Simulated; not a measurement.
The numbers below are computed, except where a source is named.
All-electron atom: Bk+ in [Hg] 5f9 6p4 7s1 6f2 (not the ground configuration).

Code: a radial shooting solver on a logarithmic mesh with Libxc functionals. Model: non-relativistic Kohn-Sham, MS2 meta-GGA, spin-polarised, spherical densities, point nucleus; open shells are filled with parallel spins first (spin-orbit coupling, left out, can overturn this in heavy ions); meta-GGA in the generalised Kohn-Sham scheme; relativity is left out, which matters for an element this heavy.

Energy parts (eV):
total: -791870.38
kinetic: 791719.66
electron-nucleus: -1877181.40
Hartree: 306461.44
exchange-correlation: -12870.07

Orbitals (lengths in bohr, moments of r in powers of bohr; r(max) is where P^2 peaks; r(90%) holds 90 % of the orbital's charge):
orbital,occ.,eigenvalue (eV),r(max),r(90%),<r^2>
1s up,1,-112211.0,0.01035,0.0277,0.0003242
1s down,1,-112210.9,0.01035,0.0277,0.0003242
2s up,1,-19690.50,0.05588,0.0996,0.004957
2s down,1,-19690.41,0.05588,0.0996,0.004957
2p up,3,-19078.54,0.04325,0.0884,0.003637
2p down,3,-19078.43,0.04325,0.0884,0.003637
3s up,1,-5063.116,0.1505,0.235,0.02963
3s down,1,-5062.302,0.1505,0.235,0.02962
3p up,3,-4760.923,0.1409,0.227,0.02697
3p down,3,-4760.143,0.1409,0.227,0.02697
3d up,5,-4200.537,0.1096,0.203,0.02031
3d down,5,-4199.901,0.1096,0.203,0.02031
4s up,1,-1328.095,0.3257,0.484,0.1304
4s down,1,-1327.906,0.3258,0.484,0.1303
4p up,3,-1185.635,0.3221,0.487,0.1303
4p down,3,-1185.346,0.3221,0.487,0.1302
4d up,5,-920.8584,0.3090,0.491,0.1277
4d down,5,-920.3701,0.3090,0.490,0.1276
4f up,7,-552.7793,0.2595,0.485,0.1164
4f down,7,-551.9244,0.2596,0.485,0.1163
5s up,1,-305.2949,0.6619,0.976,0.5381
5s down,1,-302.4151,0.6613,0.975,0.5366
5p up,3,-248.3635,0.6794,1.02,0.5824
5p down,3,-245.2780,0.6786,1.02,0.5802
5d up,5,-148.2335,0.7216,1.15,0.7105
5d down,5,-144.6914,0.7198,1.14,0.7066
5f up,7,-32.4769,0.8575,1.69,1.398
5f down,2,-28.3003,0.8529,1.71,1.418
6s up,1,-57.2801,1.413,2.17,2.637
6s down,1,-53.3462,1.418,2.20,2.688
6p up,3,-41.1791,1.536,2.43,3.247
6p down,1,-37.5339,1.547,2.47,3.343
6f up,2,-3.3880,4.779,8.50,36.57
7s up,1,-13.3908,3.297,5.06,14.26
7s down,0,-11.0029,3.292,4.85,13.36

The highest occupied level is 6f up at -3.388 eV. The configuration is held as typed, so some empty levels lie below it. The electron density at the nucleus is 6.601e+05 e/bohr^3. The spin density at the nucleus is 16.65 e/bohr^3 (1s -0.15, 2s -0.35, 3s -1.12, 4s 0.02, 5s -1.80, 6s 2.83, 7s 17.23). The density falls to 0.001 e/bohr^3 at r = 5.77 bohr. Summed over all electrons, <r^2> = 134.5 bohr^2, which gives a Langevin (diamagnetic) susceptibility term of -107 x 10^-6 cm^3/mol. Virial ratio -V/T = 2.00019.

Cost: the run behind this took 0.23 s on one thread (processor not recorded).
